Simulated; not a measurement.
Computed with an electronic-structure code on PBE0-D4/def2-TZVP structures; ΔE is electronic, products minus reactants. CCSD(T)/CBS is the MP2 limit (def2-TZVPP, def2-QZVPP) plus CCSD(T) − MP2 in def2-TZVPP, frozen cores. For Br, Ga outer-core shells are correlated without core-valence functions, which leaves a few kJ/mol of doubt a bond. Scalar relativity is left out up to krypton. One conformer a species, not always the lowest. Close contacts that the SMILES don't draw, and that count in the energies: Al···Cl 2.52 Å in `C[SiH](Cl)[SiH2][AlH2]`; Cl···Al 2.53 Å in `[AlH2][SiH2][SiH2]Cl`.

Reaction (substitution at a C–Si bond): `C[SiH](Cl)[SiH2][AlH2]` + `[OH][Ga]([Br])[O][SiH3]` → `C[O][Ga]([Br])[O][SiH3]` + `[AlH2][SiH2][SiH2]Cl`

`C[SiH](Cl)[SiH2][AlH2]`:

Z-matrix (Å, degrees):
```
C
Si 1 1.861
H 1 1.092 2 111.4
H 1 1.094 2 109.2 3 -119.8
H 1 1.092 2 110.7 3 121.2
Cl 2 2.174 1 105.0 3 -57.6
Si 2 2.333 1 117.1 3 -162.7
H 2 1.487 1 110.8 3 51.4
Al 6 2.518 2 88.5 1 -103.3
H 7 1.490 2 108.1 1 -147.5
H 7 1.491 2 108.7 1 -29.8
H 9 1.590 6 100.1 2 98.5
H 9 1.586 6 101.1 2 -135.9
```

`[OH][Ga]([Br])[O][SiH3]`:

Cartesian coordinates in Å:
```
O -1.290 -0.548 2.612
Ga -0.037 -0.100 1.450
Br 2.024 0.470 2.170
O -0.436 -0.109 -0.270
Si 0.302 0.195 -1.701
H -2.122 -0.769 2.184
H -0.706 0.754 -2.638
H 1.412 1.172 -1.537
H 0.853 -1.063 -2.270
```

`C[O][Ga]([Br])[O][SiH3]`:

Z-matrix (Å, degrees):
```
C
O 1 1.414
H 1 1.095 2 113.2
H 1 1.094 2 109.2 3 120.8
H 1 1.094 2 109.3 3 -120.8
Ga 2 1.760 1 122.0 3 0.4
O 6 1.766 2 118.2 1 0.0
Br 6 2.256 2 120.3 1 -180.0
Si 7 1.638 6 138.5 2 -179.7
H 9 1.487 7 110.2 6 90.3
H 9 1.485 7 108.3 6 -150.3
H 9 1.488 7 111.2 6 -30.3
```

`[AlH2][SiH2][SiH2]Cl`:

```xyz
10

Al   -1.446    0.502    1.021
Si   -0.539   -0.007   -1.225
Si    1.508   -0.425   -0.182
Cl    0.919    0.099    1.829
H    -1.631    2.026    1.418
H    -2.210   -0.669    1.771
H    -0.322    1.083   -2.217
H    -0.938   -1.242   -1.958
H     1.981   -1.824   -0.035
H     2.677    0.456   -0.423
```

```
                  species  CCSD(T)/CBS(def2) energy (Eh)
 `C[SiH](Cl)[SiH2][AlH2]`                    -1322.86962
`[OH][Ga]([Br])[O][SiH3]`                    -4939.25159
`C[O][Ga]([Br])[O][SiH3]`                    -4978.48921
   `[AlH2][SiH2][SiH2]Cl`                    -1283.58939
```

Question: Work out ΔE.

Answer: ΔE = (-4978.48921) + (-1283.58939) − (-1322.86962) − (-4939.25159) = 0.04261 Eh = +111.9 kJ/mol.

Largest T1 diagnostic among the species: 0.012.

In def2-TZVPP, CCSD(T) changes the Hartree–Fock value by +14.5 kJ/mol (the triples alone add +1.5 kJ/mol) and MP2 changes it by +23.7 kJ/mol. The D4 term adds +3.3 kJ/mol with B3LYP and +1.9 kJ/mol with PBE0; it sums over pairs of atoms, weighted by their polarisabilities, and B3LYP, whose exchange is more repulsive, gets the larger term.

B3LYP here is the variant with VWN-RPA as its local correlation; programs differ in this.

Wall-clock times of runs on species here (9 to 13 atoms): PBE0-D4/def2-TZVPP single point (4 runs), 4 to 8.5 s each on 2 to 4 threads, plus one NVIDIA H100 GPU for one of the runs; MP2/def2-QZVPP single point (4 runs), 3.9 to 30 s each on 2 to 4 threads, plus one NVIDIA H100 GPU for 2 of the runs; PBE0-D4/def2-TZVP relaxation (4 runs), 17 to 33 s each on 2 to 4 threads, plus one NVIDIA H100 GPU for 2 of the runs; PBE0-D4/def2-TZVP vibrational analysis (2 runs), 56 s to 3.6 min each on 2 threads, plus one NVIDIA H100 GPU for one of the runs; CCSD(T)/def2-TZVPP single point (4 runs), 3.8 s to 6.7 min each on 2 to 4 threads, plus one NVIDIA H100 GPU for 2 of the runs. They ran on various AMD EPYC, Arm Neoverse and Intel Xeon processors (where recorded). Some hosts and some GPUs were shared, and the program was a development build.
